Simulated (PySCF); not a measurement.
Positional isomers: quinoline boryl+boryl. Gas-phase values, no solvent. One relaxed conformer stands for each flexible species; it need not be the lowest. Strings in code marks are SMILES.

The numbers are results of PySCF 2.14.0 with PBE-D3(BJ)/def2-TZVP // PBE-D3(BJ)/def2-SVP, not measurements. All candidates: neutral, multiplicity 1. Excitations are Tamm–Dancoff values on a coarser integration grid. The basis has no diffuse functions, so Rydberg states are missing or too high.

The LUMO is -3.67 eV, the T1 excitation (TDA) comes out as 2.21 eV and the HOMO–LUMO gap comes out as 2.44 eV.

Task: Name which member has these values.
(A) `Bc1ccc2ncc(B)cc2c1`
(B) `Bc1cc(B)c2cccnc2c1`
(C) `Bc1ccc2cccc(B)c2n1`
(D) `Bc1ccc2ccc(B)nc2c1`

Result: D, `Bc1ccc2ccc(B)nc2c1`. The others give `Bc1ccc2cccc(B)c2n1`: -3.70 eV, 1.94 eV, 2.10 eV; `Bc1cc(B)c2cccnc2c1`: -3.65 eV, 2.51 eV, 2.62 eV; `Bc1ccc2ncc(B)cc2c1`: -3.60 eV, 2.58 eV, 2.65 eV
